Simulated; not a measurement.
Reaction (substitution at a C–C bond): `C[CH2][Sn][Br]` + `[OH][SnH2][SeH]` → `C[O][SnH2][SeH]` + `[CH3][Sn][Br]`

Program: an electronic-structure code. Geometries: PBE0-D4/def2-TZVP. ΔE: electronic, gas phase. CCSD(T)/CBS adds triple-zeta CCSD(T) − MP2 to the extrapolated MP2 energy (def2 sets, frozen cores). Functionals use def2-TZVPP. HSE06 is defined as in plane-wave codes. def2 core potentials past Kr. For Br, Se, Sn outer-core shells are correlated without core-valence functions, which leaves a few kJ/mol of doubt a bond. Scalar relativity is left out up to krypton. Each species was taken in one conformer, which may not be the lowest.

```csv
level,ΔE (kJ/mol)
B97M-V,40.2
r2SCANh,42.4
HSE06,44.0
BHLYP,38.7
CCSD(T)/def2-SVP,39.2
HF/def2-TZVPP,34.5
CCSD(T)/def2-TZVPP,45.0
MP2/def2-QZVPP,51.4
```

**Question.** What does CCSD(T)/CBS give? (Estimate.)

**Answer.** The program gave: +46.6 kJ/mol. The listed levels differ from it by -6.4, -4.2, -2.6, -7.9, -7.4, -12.1, -1.6, 4.8 kJ/mol.

**Question.** What do rigid-rotor, harmonic-oscillator terms from PBE0-D4/def2-TZVP frequencies (298.15 K, 1 bar) make of the CCSD(T)/CBS value? (Best estimate.)

**Answer.** The calculation gave: ΔZPE = -2.4 kJ/mol, ΔH = +44.8 kJ/mol, ΔS = 5 J/(mol·K), ΔG = +43.5 kJ/mol. Modes under 50 cm⁻¹ make the entropy rough.

Largest T1 diagnostic among the species: 0.012.

In def2-TZVPP, CCSD(T) changes the Hartree–Fock value by +10.5 kJ/mol (the triples alone add +0.6 kJ/mol) and MP2 changes it by +16.1 kJ/mol. Leaving LDA and LC-ωPBE aside and taking each functional with its dispersion term where it has one, the values, not all of them listed here, spread over 9.1 kJ/mol, from BLYP-D4 to PBE-QIDH. At CCSD(T), def2-SVP lies −7.4 kJ/mol from the extrapolated value and def2-TZVPP −1.6 kJ/mol.

CCSD(T)/CBS has its own doubt, a few kJ/mol and more with outer-core shells, so smaller differences from it don't rank the levels.

Wall times of runs on species here (6 to 10 atoms): BLYP-D4/def2-TZVPP single point (4 runs), 1.1 to 4.4 s each on 2 to 4 threads; CCSD(T)/def2-SVP single point (4 runs), 2.9 to 26 s each on 2 to 4 threads; MP2/def2-QZVPP single point (4 runs), 9 to 20 s each on 2 to 4 threads, plus one NVIDIA H100 GPU for one of the runs; PBE0-D4/def2-TZVP vibrational analysis (4 runs), 57 s to 7.6 min each on 2 to 4 threads. They ran on Arm Neoverse V1 or Intel Xeon 6975P-C (where recorded). Some hosts and some GPUs were shared with other jobs. The program was a development build.
